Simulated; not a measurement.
**Molecular dynamics of ClFH4N2Ti**

The input (input.yaml):

```yaml
crystal:
  periodic: [false, false, false]
  atoms:
    - { symbol: Ti, position_ang: [0.00334, 0.02404, -0.000272] }
    - { symbol: Cl, position_ang: [0.110439, 0.084857, 2.243068] }
    - { symbol: "N", position_ang: [1.759143, 0.016763, -0.696602] }
    - { symbol: H, position_ang: [2.405859, -0.76783, -0.577925] }
    - { symbol: H, position_ang: [2.199455, 0.76087, -1.239254] }
    - { symbol: "N", position_ang: [-0.802621, 1.596555, -0.650018] }
    - { symbol: H, position_ang: [-1.509405, 1.628938, -1.388631] }
    - { symbol: H, position_ang: [-0.750512, 2.500518, -0.172975] }
    - { symbol: F, position_ang: [-0.860898, -1.429512, -0.578891] }
basis:
  gaussian: { orbitals: def2-mTZVP }
hamiltonian:
  xc: pbe
md:
  timestep: 0.25
  n_steps: 150
  ensemble: nve
  temperature: 500.0
  initial_velocities: maxwell_boltzmann
  seed: 216678
  masses: [{ species: H, mass: 2.014 }]
```

Launched with:

```bash
$ dft run input.yaml --threads 4 --pin off --max-ram 5120MiB --backend cpu --events-out ev --progress --plain --runs-dir out
```

It starts from a relaxed structure.

Output, in part (one step line in 6, the closing report, with atoms numbered from 0):

```
md step     0: t =     0.00 fs  T =   500.0 K  F+E_penalty+E_count = -41391.27555043 eV  E_kin = 0.452410 eV  conserved = -41390.82314043 eV  (33 SCF iters)
md step     6: t =     1.50 fs  T =   446.1 K  F+E_penalty+E_count = -41391.22668045 eV  E_kin = 0.403674 eV  conserved = -41390.82300620 eV  (34 SCF iters)
md step    12: t =     3.00 fs  T =   358.3 K  F+E_penalty+E_count = -41391.14701011 eV  E_kin = 0.324191 eV  conserved = -41390.82281884 eV  (34 SCF iters)
md step    18: t =     4.50 fs  T =   336.3 K  F+E_penalty+E_count = -41391.12718952 eV  E_kin = 0.304299 eV  conserved = -41390.82289098 eV  (33 SCF iters)
md step    24: t =     6.00 fs  T =   348.2 K  F+E_penalty+E_count = -41391.13805297 eV  E_kin = 0.315040 eV  conserved = -41390.82301320 eV  (34 SCF iters)
md step    30: t =     7.50 fs  T =   324.4 K  F+E_penalty+E_count = -41391.11655756 eV  E_kin = 0.293558 eV  conserved = -41390.82299992 eV  (34 SCF iters)
md step    36: t =     9.00 fs  T =   271.2 K  F+E_penalty+E_count = -41391.06827456 eV  E_kin = 0.245401 eV  conserved = -41390.82287402 eV  (34 SCF iters)
md step    42: t =    10.50 fs  T =   259.1 K  F+E_penalty+E_count = -41391.05725956 eV  E_kin = 0.234442 eV  conserved = -41390.82281774 eV  (34 SCF iters)
md step    48: t =    12.00 fs  T =   313.2 K  F+E_penalty+E_count = -41391.10641614 eV  E_kin = 0.283423 eV  conserved = -41390.82299307 eV  (34 SCF iters)
md step    54: t =    13.50 fs  T =   339.8 K  F+E_penalty+E_count = -41391.13061322 eV  E_kin = 0.307497 eV  conserved = -41390.82311646 eV  (34 SCF iters)
md step    60: t =    15.00 fs  T =   274.5 K  F+E_penalty+E_count = -41391.07136663 eV  E_kin = 0.248404 eV  conserved = -41390.82296291 eV  (34 SCF iters)
md step    66: t =    16.50 fs  T =   196.1 K  F+E_penalty+E_count = -41391.00027697 eV  E_kin = 0.177449 eV  conserved = -41390.82282814 eV  (28 SCF iters)
md step    72: t =    18.00 fs  T =   177.2 K  F+E_penalty+E_count = -41390.98327514 eV  E_kin = 0.160359 eV  conserved = -41390.82291614 eV  (34 SCF iters)
md step    78: t =    19.50 fs  T =   176.6 K  F+E_penalty+E_count = -41390.98274168 eV  E_kin = 0.159748 eV  conserved = -41390.82299410 eV  (33 SCF iters)
md step    84: t =    21.00 fs  T =   147.9 K  F+E_penalty+E_count = -41390.95675113 eV  E_kin = 0.133789 eV  conserved = -41390.82296179 eV  (34 SCF iters)
md step    90: t =    22.50 fs  T =   111.0 K  F+E_penalty+E_count = -41390.92324119 eV  E_kin = 0.100393 eV  conserved = -41390.82284868 eV  (35 SCF iters)
md step    96: t =    24.00 fs  T =   129.5 K  F+E_penalty+E_count = -41390.93997363 eV  E_kin = 0.117146 eV  conserved = -41390.82282805 eV  (28 SCF iters)
md step   102: t =    25.50 fs  T =   210.0 K  F+E_penalty+E_count = -41391.01300966 eV  E_kin = 0.190009 eV  conserved = -41390.82300107 eV  (35 SCF iters)
md step   108: t =    27.00 fs  T =   261.5 K  F+E_penalty+E_count = -41391.05964210 eV  E_kin = 0.236569 eV  conserved = -41390.82307265 eV  (35 SCF iters)
md step   114: t =    28.50 fs  T =   244.6 K  F+E_penalty+E_count = -41391.04426096 eV  E_kin = 0.221319 eV  conserved = -41390.82294217 eV  (35 SCF iters)
md step   120: t =    30.00 fs  T =   223.8 K  F+E_penalty+E_count = -41391.02542535 eV  E_kin = 0.202530 eV  conserved = -41390.82289489 eV  (35 SCF iters)
md step   126: t =    31.50 fs  T =   227.6 K  F+E_penalty+E_count = -41391.02893446 eV  E_kin = 0.205971 eV  conserved = -41390.82296340 eV  (34 SCF iters)
md step   132: t =    33.00 fs  T =   220.9 K  F+E_penalty+E_count = -41391.02286507 eV  E_kin = 0.199876 eV  conserved = -41390.82298925 eV  (34 SCF iters)
md step   138: t =    34.50 fs  T =   186.6 K  F+E_penalty+E_count = -41390.99177088 eV  E_kin = 0.168827 eV  conserved = -41390.82294429 eV  (35 SCF iters)
md step   144: t =    36.00 fs  T =   154.1 K  F+E_penalty+E_count = -41390.96228978 eV  E_kin = 0.139449 eV  conserved = -41390.82284089 eV  (34 SCF iters)
md step   150: t =    37.50 fs  T =   180.1 K  F+E_penalty+E_count = -41390.98583753 eV  E_kin = 0.162993 eV  conserved = -41390.82284449 eV  (33 SCF iters)
Total energy: -41390.98588504 eV, -1521.0906754575 hartree
Atom 0 at    -0.027175     0.017577    -0.052422 Å, force     0.595285    -0.277304     1.175573 eV/Å
Atom 1 at     0.111383     0.096627     2.250107 Å, force    -0.140523     0.053748    -0.534894 eV/Å
Atom 2 at     1.749331     0.026888    -0.624049 Å, force     2.118218     0.586199    -1.201750 eV/Å
Atom 3 at     2.296208    -0.721203    -1.086014 Å, force    -0.631603    -0.358487     0.464194 eV/Å
Atom 4 at     2.385873     0.842448    -0.833857 Å, force    -1.115263    -0.335603     0.511377 eV/Å
Atom 5 at    -0.765603     1.608854    -0.663952 Å, force     0.736788     0.096466     0.525663 eV/Å
Atom 6 at    -1.652145     1.769744    -1.062554 Å, force    -1.641911     0.062771    -0.878362 eV/Å
Atom 7 at    -0.482771     2.476869    -0.228106 Å, force     0.387660     0.495320     0.239820 eV/Å
Atom 8 at    -0.827223    -1.477734    -0.521686 Å, force    -0.308651    -0.323112    -0.301623 eV/Å
Dipole moment:     0.171303     0.496698    -0.683107 e Å
```

The run went to its last step. The conserved energy stayed within 0.037 meV per atom of its start (net change 0.033 meV per atom), so the integration is sound. A run of 0.037 ps of so small a system gives no equilibrium averages.

The same pairs are bonded in the first frame and the last. Pairs count as bonded within 1.25 times the sum of covalent radii (0.12 Å more for H–H).

Last frame:

```xyz
9
Properties=species:S:1:pos:R:3
Ti -0.027 0.018 -0.052
Cl 0.111 0.097 2.250
N 1.749 0.027 -0.624
H 2.296 -0.721 -1.086
H 2.386 0.842 -0.834
N -0.766 1.609 -0.664
H -1.652 1.770 -1.063
H -0.483 2.477 -0.228
F -0.827 -1.478 -0.522
```

The run took 2.4 min on 4 threads of Intel(R) Xeon(R) Platinum 8488C (Sapphire Rapids), on a shared host, peak memory 0.2 GiB.
